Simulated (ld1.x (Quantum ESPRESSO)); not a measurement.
## samarium (Sm) ultrasoft: all-electron and pseudo phase curves

```json
{"Element": "Sm (Z = 62)", "Generator": "ld1.x (Quantum ESPRESSO) 7.5", "Type": "ultrasoft", "Functional": "LDA (PZ)", "Relativity": "scalar-relativistic", "Frozen core": "[Kr]", "Valence charge": "26", "Reference configuration": "4d10 4f5 5s2 5p6 5d1 6s2 6p0", "Partial waves": "5s (bound): rcut 2.10, rcutus 2.55 bohr; 6s (bound): rcut 2.10, rcutus 2.55 bohr; 5p (bound): rcut 2.50, rcutus 2.90 bohr; 6p (bound, empty): rcut 2.50, rcutus 2.90 bohr; 4d (bound): rcut 1.00, rcutus 1.30 bohr; 5d (bound): rcut 1.00, rcutus 1.30 bohr; 4f (bound): rcut 1.75, rcutus 1.85 bohr; 4f channel at -0.25 Ry: rcut 1.75, rcutus 1.85 bohr", "Local potential": "all-electron potential smoothed inside 2.20 bohr (lloc = -1)", "Core correction": "none", "Augmentation charge": "PSQ, inside the norm-conserving radii"}
```

The phase is arctan(r·u′/u) with u = r·R(r), unwrapped; energies in Ry, scanned from -12 to 5 Ry. A pole is an energy at which the radial function vanishes at the test radius. The pseudo phase is shifted by a multiple of π to meet the all-electron one at the reference energy, and phase errors are pseudo minus all-electron; the curves can meet again beyond the range given. Levels narrower than the energy grid can be missing from the lists of poles.

**Question.** For each channel, where are the poles, and over which energies does the pseudopotential scatter like the atom?

**Answer.**

```tsv
channel	radius (bohr)	reference energy (Ry)	poles, all-electron	poles, pseudo	unbroken range about the reference energy with phases within 0.05 rad	phase error 1 Ry above the reference energy (rad)
s	3.13	-0.30	-3.41, 1.95	-3.41, 1.97	below 4.2	+0.001
p	3.13	-0.10	-1.81, 3.11	-2.16, -1.82, 2.56	-2.0 to 0.4	-0.152
d	3.13	-0.21	0.39	0.39	below 1.9	+0.003
f	3.13	-0.60	-0.57, 2.91	-0.57, 2.94	below 4.4	+0.000
```

The ghost test of this file was not conclusive. Its overlap operator is not positive definite in a basis up to 400 Ry (lowest eigenvalue p -0.40), so the file is unfit for use: the generalised eigenproblem breaks down once the basis is large enough, and its test numbers describe a broken file.

Phases in the s channel:

```tsv
E (Ry)	all-electron	pseudo
-12.00	1.475	1.475
-11.52	1.473	1.473
-11.04	1.470	1.470
-10.56	1.468	1.468
-10.08	1.465	1.465
-9.60	1.462	1.462
-9.12	1.459	1.459
-8.64	1.456	1.456
-8.16	1.452	1.452
-7.68	1.448	1.448
-7.20	1.443	1.443
-6.72	1.438	1.438
-6.24	1.432	1.432
-5.76	1.424	1.424
-5.28	1.416	1.416
-4.80	1.405	1.405
-4.32	1.390	1.390
-3.84	1.359	1.359
-3.36	-1.659	-1.659
-2.88	-1.765	-1.765
-2.40	-1.802	-1.802
-1.92	-1.845	-1.845
-1.44	-1.913	-1.913
-0.96	-2.043	-2.042
-0.48	-2.394	-2.394
0.00	-3.545	-3.544
0.48	-4.319	-4.318
0.96	-4.545	-4.544
1.44	-4.647	-4.645
1.92	-4.710	-4.707
2.40	-4.758	-4.754
2.88	-4.803	-4.796
3.36	-4.854	-4.842
3.84	-4.925	-4.901
4.32	-5.055	-4.995
4.80	-5.414	-5.196
```

Cost: the run behind this took 1.2 s on one thread (processor not recorded).
